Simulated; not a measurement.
The numbers below are computed, except where a source is named.
How relativity changes the ionisation of the berkelium ion Bk+ ([Rn] 5f9 7s1) to Bk2+ ([Rn] 5f9). Spin-unpolarised spherical Kohn-Sham, BLYP, point nucleus unless stated (finite: rms radius 5.8153 fm), a radial shooting solver on a logarithmic mesh with Libxc functionals. A level marked "c x" has the speed of light scaled by that factor and shares open shells by 2j + 1; other Dirac levels either fill j = l - 1/2 first or share by 2j + 1.

level                               E(Bk+) (hartree)  E(Bk2+) (hartree)  IE (eV)   HOMO  <r> HOMO (bohr)
non-rel.                                 -29105.3504        -29104.9735   10.258     7s            4.235
scalar-rel.                              -32078.5657        -32078.1133   12.310     7s            3.617
scalar-rel., finite nucleus              -32049.2116        -32048.7600   12.288     7s            3.622
Dirac, 2j+1 shares                       -32230.2916        -32229.8389   12.319  5f7/2            1.271
Dirac, low j first                       -32230.4059        -32229.9540   12.297  5f7/2            1.279
Dirac, 2j+1 shares, finite nucleus       -32200.2291        -32199.7772   12.297  5f7/2            1.271
Dirac, c x 2                             -29725.1264        -29724.7367   10.607  7s1/2            4.110
Dirac, c x 3                             -29371.5642        -29371.1818   10.404  7s1/2            4.181
Dirac, c x 5                             -29199.5972        -29199.2183   10.309  7s1/2            4.216

NIST Atomic Spectra Database: 11.9 eV (semi-empirical). The relativistic part of the total energy of Bk+ is -3095 hartree (Dirac, 2j+1 shares, finite nucleus), 11 % of the non-relativistic value. Spin polarisation and multiplet splitting of open shells are left out at every level.

Beside tabulated values, note that relativity, absent from the non-relativistic runs, is large for the heavy elements, and spin-unpolarised runs miss the spin-polarisation part of the exchange energy of open shells, and scalar-relativistic runs lack spin-orbit coupling.

Cost: 18 timed runs behind this needed 0.13 to 0.21 s of wall time each (median 0.2 s), on one thread (processor not recorded).
